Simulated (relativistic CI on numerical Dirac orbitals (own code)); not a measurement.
**Bh³⁺ (6d4) in a crystal field**

Calculated by Dirac-Coulomb-Breit CI, separate exchange-only KLI orbitals for each configuration, model QED, valence Slater integrals scaled by 0.65, one configuration in a parametric crystal field (own radial code).

Field parameters in Wybourne normalisation: Oh B⁴₀ = 21Dq, B⁴₄ = √(5/14) B⁴₀. The field is a parameter set, without covalency.

S is read from ⟨S²⟩ = S(S + 1).

Levels (cm⁻¹, degeneracy): 0 (1), 8059 (3), 11494 (2), 11499 (3), 16817 (3), 16854 (2), 17414 (1), 17937 (3), 18351 (1), 21475 (3), 21507 (3), 22511 (2).

Problem. Which field gives this pattern?
A. Oh, 10Dq = 26650 cm⁻¹
B. Oh, 10Dq = 39200 cm⁻¹
C. Oh, 10Dq = 14100 cm⁻¹
D. Oh, 10Dq = 32900 cm⁻¹

Solution. C. Oh, 10Dq = 14100 cm⁻¹, ground level with S = 1.20.
